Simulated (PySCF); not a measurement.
Compound: Au(pzH)(CN), C₄H₄AuN₃ (singlet state).
Geometry (PBE0-D3(BJ)/def2-SVP, Å), atoms numbered from 1 in this order:
```
atom  x, y, z in Å
Au1    0.0402   -0.0630   -2.1728
N2     0.0557   -0.0827   -0.0949
C3     0.5994   -0.9430    0.7640
C4     0.3454   -0.5352    2.0826
C5    -0.3913    0.6295    1.9576
N6    -0.5371    0.8586    0.6406
H7     1.1463   -1.8080    0.3947
H8     0.6535   -1.0259    3.0013
H9    -0.8132    1.3024    2.7008
H10   -1.0224    1.6198    0.1809
C11    0.0205   -0.0290   -4.1203
N12    0.0183   -0.0062   -5.2836
```

Theory: PySCF, PBE0-D3(BJ)/def2-SVP geometry optimisation, gas phase, def2 core potentials past Kr.

Masses are those of the commonest isotopes; rigid-rotor values at the optimised geometry. The values belong to one conformer.

Task: Give the principal moments of inertia and the rotational constants in GHz.

Result: Ia = 53.36, Ib = 861.20, Ic = 914.56 u·Å²; 505379 MHz·u·Å²/I gives 9471, 586.8 and 552.6 MHz, that is A = 9.4712, B = 0.5868, C = 0.5526 GHz.

Task: What kind of rotor is it?

Result: A near-prolate asymmetric top. Ray's parameter κ = (2B − A − C)/(A − C) = -0.992; −1 is the prolate and +1 the oblate limit.

Task: Is it planar, by Δ = Ic − Ia − Ib?

Result: Planar: Δ = Ic − Ia − Ib = 0.00 u·Å². For a rigid frame Δ = −2 Σ m c², so it vanishes when all atoms lie in the ab plane; here none is more than 0.01 Å from it.

Task: Which lines would a microwave search look for?

Result: The dipole components are |μa| = 11.76 D, |μb| = 1.31 D, |μc| = 0.00 D; the mirror of this Cs structure is the ab plane, so μc vanishes by symmetry (the 0.02 D computed is a residue) and there are no c-type lines. Intensities carry the squares of the components, which stand as 1.00 : 0.01 (a : b). Some lines, for components of 0.1 D or more:

```tsv
type	branch	J(Ka,Kc)	MHz	lower level (cm⁻¹)
a	R	4(3,2) ← 3(3,1)	4558	2.900
a	R	4(2,2) ← 3(2,1)	4559	1.416
b	Q	2(1,1) ← 2(0,2)	8953	0.114
b	Q	3(1,2) ← 3(0,3)	9005	0.228
b	Q	4(1,3) ← 4(0,4)	9074	0.380
b	R	1(1,1) ← 0(0,0)	10024	0.000
b	R	4(1,4) ← 3(0,3)	13288	0.228
b	Q	4(2,2) ← 4(1,3)	26535	0.683
b	Q	2(2,0) ← 2(1,1)	26653	0.413
b	Q	2(2,1) ← 2(1,2)	26756	0.409
b	R	4(2,2) ← 3(1,3)	31366	0.522
b	Q	4(3,2) ← 4(2,3)	44508	1.568
b	R	4(3,2) ← 3(2,1)	49065	1.416
b	Q	4(4,0) ← 4(3,1)	62310	3.052
```

No PBE0-D3(BJ)/def2-SVP frequencies stand behind this structure, so it isn't proved a minimum. These are rigid-rotor constants of the computed structure; measured ground-state constants (B0) also hold zero-point vibration. Quadrupole hyperfine structure (14N) is left out.

The PBE0-D3(BJ)/def2-SVP geometry optimisation behind this (12 atoms in its input) needed 1.8 min (wall time) on one thread of Arm Neoverse V1, with a peak memory of 0.6 GiB. The host was shared with other jobs.
